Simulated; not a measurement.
Reactions of `CC1OB1O`.

Computed with an electronic-structure code on PBE0-D4/def2-TZVP structures; ΔE is electronic, products minus reactants. CBS: MP2 limit from def2 TZ/QZ plus the TZ coupled-cluster correction, frozen cores. This one scheme is used for every species. DFT in def2-TZVPP. Each species was taken in one conformer, which may not be the lowest.

```tsv
reaction	CCSD(T)/CBS(def2) (eV)
`CC1OB1O` → `OC1(O)BC1`	3.53
`CC1OB1O` + CH₄ → `CB1OC1C` + H₂O	1.03
`CC1OB1O` + `NC(N)(N)[SiH3]` → `CC1OB1N` + `NC(N)(O)[SiH3]`	?
`CC1OB1O` → `BOC(C)=O`	0.46
`CC1OB1O` + HCl → `OB1OC1Cl` + CH₄	0.21
`CC1OB1O` + NH₃ → `CC1OB1N` + H₂O	0.10
`CC1OB1O` + H₂S → `OB1OC1S` + CH₄	?
```

Q: Fill in the missing values. (Estimate.)

A: Computed: `CC1OB1O` + `NC(N)(N)[SiH3]` → `CC1OB1N` + `NC(N)(O)[SiH3]`: +0.07 eV; `CC1OB1O` + H₂S → `OB1OC1S` + CH₄: 0.00 eV.

Largest T1 diagnostic: 0.015, for `BOC(C)=O`.

Wall times of runs on species here: CCSD(T)/def2-TZVPP single point (14 runs), 0.25 s to 3.9 min each. They ran on 2 to 4 threads of various AMD EPYC, Arm Neoverse and Intel Xeon processors (where recorded). Some shared hosts; development build.
